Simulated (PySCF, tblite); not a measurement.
Isomers of CH14FPSi5, one GFN2-xTB conformer each. Single-point energies are computed at PBE0/pcSseg-1 (PySCF, gas phase, no added dispersion term), electronic only.

Question: Rank them by PBE0/pcSseg-1 energy, lowest first (kJ/mol).
A. `[F:1][Si@H:2]([CH2:3][SiH2:4][SiH3:5])[P:6]([SiH3:7])[SiH3:8]` with F1–Si2–C3–Si4 61°, Si2–C3–Si4–Si5 -64°, F1–Si2–P6–Si7 -63°
B. `[F:1][Si@H:2]([SiH2:3][CH2:4][SiH3:5])[P:6]([SiH3:7])[SiH3:8]` with F1–Si2–Si3–C4 -91°, Si2–Si3–C4–Si5 64°, F1–Si2–P6–Si7 -60°

Answer: A (0.0), B (21.0).

GFN2-xTB itself gives, in the same order: 10.3, 0.0. GFN2-xTB puts F[Si@H]([SiH2]C[SiH3])P([SiH3])[SiH3] lowest instead.

Which frontier levels, dipoles and rotational constants go with these structures?

```json
{"SMILES": "F[Si@H](C[SiH2][SiH3])P([SiH3])[SiH3]", "HOMO (eV, PBE0/pcSseg-1)": "-7.33", "LUMO (eV)": "-0.60", "dipole (D)": "1.87", "A, B, C (MHz)": "1324, 331.9, 278.9"}
{"SMILES": "F[Si@H]([SiH2]C[SiH3])P([SiH3])[SiH3]", "HOMO (eV, PBE0/pcSseg-1)": "-7.22", "LUMO (eV)": "-1.19", "dipole (D)": "2.03", "A, B, C (MHz)": "914.6, 429.1, 401.7"}
```

What happens when harmonic zero-point energies from GFN2-xTB frequencies are added?

| SMILES | ZPE (kJ/mol) | electronic (kJ/mol) | with ZPE (kJ/mol) |
| --- | --- | --- | --- |
| F[Si@H](C[SiH2][SiH3])P([SiH3])[SiH3] | 336.7 | 0.0 | 0.0 |
| F[Si@H]([SiH2]C[SiH3])P([SiH3])[SiH3] | 337.0 | 21.0 | 21.3 |

The zero-point energies span 0.3 kJ/mol. The order is unchanged.

As an exercise, what shares would exp(−E/RT) give at 2000 K from these electronic energies alone (no entropy, no degeneracies)?

RT = 16.629 kJ/mol: F[Si@H](C[SiH2][SiH3])P([SiH3])[SiH3] 77.9 %, F[Si@H]([SiH2]C[SiH3])P([SiH3])[SiH3] 22.1 %.

Wall time of the runs with 22 atoms in the input: PBE0/pcSseg-1 NMR shielding in PySCF (2 runs), 2 to 2.4 min each. They ran on one thread of Arm Neoverse N1. The times give a sense of scale. The hosts were shared with other jobs.
